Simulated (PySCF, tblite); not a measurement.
Isomers of C5H13Si2 (doublet state), one GFN2-xTB conformer each. Single-point energies are computed at B3LYP/pcH-1 (PySCF, gas phase, no added dispersion term), electronic only. GFN2-xTB treats the open shell by occupation alone, and not every SCF solution was tested for stability.

Question: Rank them by B3LYP/pcH-1 energy, lowest first (kJ/mol).
A. `[CH2:1]=[CH:2][CH2:3][C@H:4]([SiH2:5])[CH2:6][SiH3:7]` (doublet state) with C1–C2–C3–C4 -117°, C2–C3–C4–Si5 -172°, C3–C4–Si5–H -67° and 59°, C3–C4–C6–Si7 177°
B. `[CH2:1]=[CH:2][CH2:3][C:4]([SiH3:5])[CH2:6][SiH3:7]` (doublet state) with C1–C2–C3–C4 120°, C2–C3–C4–Si5 74°, C3–C4–C6–Si7 85°
C. `[CH3:1][CH2:2][CH2:3]/[C:4]([SiH3:5])=[CH:6]\[SiH2:7]` (doublet state) with C1–C2–C3–C4 177°, C2–C3–C4–Si5 92°

Answer: C (0.0), A (27.5), B (31.7).

Neighbours under 21 kJ/mol apart (C=CC[C@H]([SiH2])C[SiH3] and C=CC[C]([SiH3])C[SiH3]) can change places with a better method, another conformer or zero-point energy. GFN2-xTB itself gives, in the same order: 0.0, 51.9, 42.8. Both levels put the same isomer lowest; measured from each level's own lowest isomer, the values differ by up to 24.4 kJ/mol (C=CC[C@H]([SiH2])C[SiH3]: 51.9 against 27.5).

Question: What happens when harmonic zero-point energies from GFN2-xTB frequencies are added?

Answer: 
```csv
SMILES,ZPE (kJ/mol),electronic (kJ/mol),with ZPE (kJ/mol)
CCC/C([SiH3])=C\[SiH2],404.0,0.0,0.0
C=CC[C@H]([SiH2])C[SiH3],403.3,27.5,26.8
C=CC[C]([SiH3])C[SiH3],392.0,31.7,19.7
```

The zero-point energies span 12.0 kJ/mol. The lowest isomer stays, but the order above it changes.

Wall times with 20 atoms in the input: PySCF (3 runs), 2.3 to 4.5 min each. They ran on one thread of various Arm Neoverse and Intel Xeon processors. The times give a sense of scale. The hosts were shared, so the times are rough.
